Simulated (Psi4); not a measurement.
C$_{5}$H$_{12}$O$_{3}$Si, singlet, at a GFN2-xTB geometry, with bond 16-7 at 1.6 times its length. Base run: M06-2X/6-31G (Psi4).

Input for Psi4:
```
memory 2 GB

molecule {
0 1
  C     0.93594313   -1.84485367   -2.01669523
  C     0.09626050   -0.86844494   -1.71286364
  Si   -0.08350522   -0.04419636   -0.02717209
  O     0.15407825    1.57488304   -0.14005119
  C     1.28087709    2.23694123   -0.64514902
  O     0.97443769   -0.83110542    0.91741710
  C     1.04649082   -0.85690830    2.31882829
  O    -1.54721698   -0.17965294    0.66397100
  C    -2.74157828    0.44473218    0.28019921
  H     1.59536322   -2.25752200   -1.27272384
  H     0.99896936   -2.27106068   -3.00692734
  H    -0.54596327   -0.48585259   -2.49948420
  H     1.13101198    3.30697191   -0.49616412
  H     2.18643685    1.91878654   -0.12406645
  H     1.40339609    2.03042313   -1.71092494
  H    -0.51656092   -1.21454630    3.00652563
  H     1.39064541    0.10547308    2.70521963
  H     1.75778942   -1.63555122    2.59748826
  H    -2.57960647    1.50567773    0.08638528
  H    -3.45422581    0.32539253    1.09710094
  H    -3.14267810   -0.02535357   -0.62074603
}

set basis 6-31g

energy('m06-2x')
print_variables()
```

The base run was repeated with changes; each row names its change, and settings that it needs were set with it.

```json
[
 {"change": "base", "ΔE vs base (mEh)": "0.000", "SCF cycles": "9", "grid points": "445183", "basis functions": "109", "outcome": "converged"},
 {"change": "cholesky_tolerance = 1e-3 (with scf_type cd)", "ΔE vs base (mEh)": "-", "SCF cycles": "-", "grid points": "-", "basis functions": "109", "outcome": "too little memory"},
 {"change": "dft_radial_points = 35", "ΔE vs base (mEh)": "10.272", "SCF cycles": "9", "grid points": "211899", "basis functions": "109", "outcome": "converged"},
 {"change": "scf_type = cd", "ΔE vs base (mEh)": "-", "SCF cycles": "-", "grid points": "-", "basis functions": "109", "outcome": "too little memory"},
 {"change": "scf_type = dfdirj+cosx", "ΔE vs base (mEh)": "-", "SCF cycles": "-", "grid points": "-", "basis functions": "109", "outcome": "cut at the time limit"},
 {"change": "guess = gwh", "ΔE vs base (mEh)": "0.000", "SCF cycles": "11", "grid points": "445183", "basis functions": "109", "outcome": "converged"},
 {"change": "level_shift = 0.3", "ΔE vs base (mEh)": "0.000", "SCF cycles": "9", "grid points": "445183", "basis functions": "109", "outcome": "converged"},
 {"change": "guess = sapgau", "ΔE vs base (mEh)": "0.000", "SCF cycles": "10", "grid points": "445183", "basis functions": "109", "outcome": "converged"},
 {"change": "guess = huckel", "ΔE vs base (mEh)": "0.000", "SCF cycles": "10", "grid points": "445183", "basis functions": "109", "outcome": "converged"},
 {"change": "scf_initial_accelerator = ediis", "ΔE vs base (mEh)": "0.000", "SCF cycles": "9", "grid points": "445183", "basis functions": "109", "outcome": "converged"},
 {"change": "scf_type = dfdirj+link", "ΔE vs base (mEh)": "-0.288", "SCF cycles": "9", "grid points": "445183", "basis functions": "109", "outcome": "converged"},
 {"change": "dft_spherical_points = 590", "ΔE vs base (mEh)": "0.109", "SCF cycles": "9", "grid points": "868520", "basis functions": "109", "outcome": "converged"},
 {"change": "cholesky_tolerance = 1e-6 (with scf_type cd)", "ΔE vs base (mEh)": "-", "SCF cycles": "-", "grid points": "-", "basis functions": "109", "outcome": "too little memory"}
]
```

- cholesky_tolerance = 1e-3 (with scf_type cd): ended with `Fatal Error: Disk algorithm for CD JK not implemented.`
- scf_type = cd: ended with `Fatal Error: Disk algorithm for CD JK not implemented.`
- cholesky_tolerance = 1e-6 (with scf_type cd): ended with `Fatal Error: Disk algorithm for CD JK not implemented.`

This error comes from the memory given to these runs: Psi4 keeps the Cholesky vectors in memory alone. scf_type cd is a valid setting that works when they fit.
